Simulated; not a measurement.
A set of 12 reactions (ligand exchange), with CCSD(T)/CBS values in kJ/mol:

```csv
reaction,ΔE
`[Cl][GeH]([Cl])[GeH3]` + `CC=N` → `C/C=[N]\[GeH3]` + `[Cl][GeH2][Cl]`,45.4
`N#[C][GaH][OH]` + CH₃OH → `C[O][GaH][OH]` + `C#N`,-15.9
`CB(C)O` + H₂Se → `CB(C)[SeH]` + H₂O,49.8
`FCC([SiH3])Cl` + `C[Si](O)(O)Br` → `C[Si](O)(Br)O[SiH3]` + `FCCCl`,-118.4
`O=CB[SiH2]F` + HCl → `F[SiH2]Cl` + `BC=O`,-117.2
`[F][SnH3]` + `FCS` → `FC[S][SnH3]` + H–F,-9.3
`[CH3][Ga]([CH3])[BH]Cl` + `OC(F)(F)F` → `FC(F)(F)OBCl` + `[CH3][GaH][CH3]`,-130.0
`C[C](=O)[SnH3]` + `OCO` → `OC[O][SnH3]` + `CC=O`,-34.0
`[SiH3]/C=C\CCl` + `C[O][GeH]([OH])[Cl]` → `C[O][GeH]([Cl])[O][SiH3]` + `C=CCCl`,-107.3
`N[CH]([SiH3])[GeH3]` + `OCBCl` → `ClBC[O][GeH3]` + `NC[SiH3]`,-24.1
`C/N=[C](\C)[GaH2]` + HBr → `[GaH2][Br]` + `C/C=N/C`,-170.6
`OB(O)O[SiH3]` + `CB(O)F` → `CB(F)O[SiH3]` + `OB(O)O`,4.1
```

Program: an electronic-structure code. Geometries: PBE0-D4/def2-TZVP. ΔE: electronic, gas phase. CBS: MP2 limit from def2 TZ/QZ plus the TZ coupled-cluster correction, frozen cores. This one scheme is used for every species. Double bonds are as drawn, so ΔE can hold a change between cis and trans. Functionals use def2-TZVPP. B3LYP here is the variant with VWN-RPA as its local correlation; programs differ in this. Elements past krypton have def2 core potentials. For Br, Ga, Ge, Se, Sn outer-core shells are correlated without core-valence functions, which leaves a few kJ/mol of doubt a bond. Scalar relativity is left out up to krypton. One conformer a species, not always the lowest. Close contacts that the SMILES don't draw, and that count in the energies: B···O 1.95 Å in `O=CB[SiH2]F`.

Problem. Give the mean, mean absolute and largest difference (level minus CCSD(T)/CBS, kJ/mol) for: PBE-D4, r2SCAN-D4, B3LYP-D4, ωB97M-V, PBE, r2SCAN, MP2/def2-TZVPP, CCSD/def2-TZVPP, HF/def2-QZVPP, MP2/def2-QZVPP, SCS-MP2/def2-QZVPP, HF/CBS(def2), MP2/CBS(def2), CCSD/CBS(def2). (Estimate.)

Solution. The program gave:
```csv
level,mean,mean absolute,largest
PBE-D4,8.0,8.0,18.1
r2SCAN-D4,1.8,4.9,11.1
B3LYP-D4,1.0,4.3,11.2
ωB97M-V,1.3,4.7,12.9
PBE,8.1,8.7,19.6
r2SCAN,1.8,5.3,12.7
MP2/def2-TZVPP,-2.3,2.6,-5.5
CCSD/def2-TZVPP,-0.7,3.5,8.8
HF/def2-QZVPP,-11.4,21.4,-37.3
MP2/def2-QZVPP,-2.8,2.8,-7.4
SCS-MP2/def2-QZVPP,-3.8,5.2,-9.0
HF/CBS(def2),-11.5,21.5,-37.3
MP2/CBS(def2),-2.8,3.1,-8.4
CCSD/CBS(def2),-1.2,2.6,-4.7
```

The largest T1 diagnostic in the set is 0.021, for `BC=O` (customary mark 0.02).

CCSD(T)/CBS is a level of theory with its own doubt, and the functionals carry their triple-zeta basis error, so these figures describe this set and don't rank the functionals.

Wall times of runs on species here (2 to 13 atoms): PBE-D4/def2-TZVPP single point (48 runs), 0.2 to 17 s each on 2 to 4 threads, plus one NVIDIA H100 GPU for 3 of the runs; r2SCAN-D4/def2-TZVPP single point (48 runs), 0.45 to 18 s each on 2 to 4 threads, plus one NVIDIA H100 GPU for 3 of the runs; MP2/def2-QZVPP single point (34 runs), 3.6 to 37 s each on 2 to 4 threads, plus one NVIDIA H100 GPU for 5 of the runs; PBE0-D4/def2-TZVP vibrational analysis (34 runs), 0.8 s to 3.9 min each on 2 to 4 threads, plus one NVIDIA H100 GPU for 2 of the runs. They ran on various AMD EPYC, Arm Neoverse and Intel Xeon processors (where recorded). Some hosts and some GPUs were shared, so the times are rough. The program was a development build.
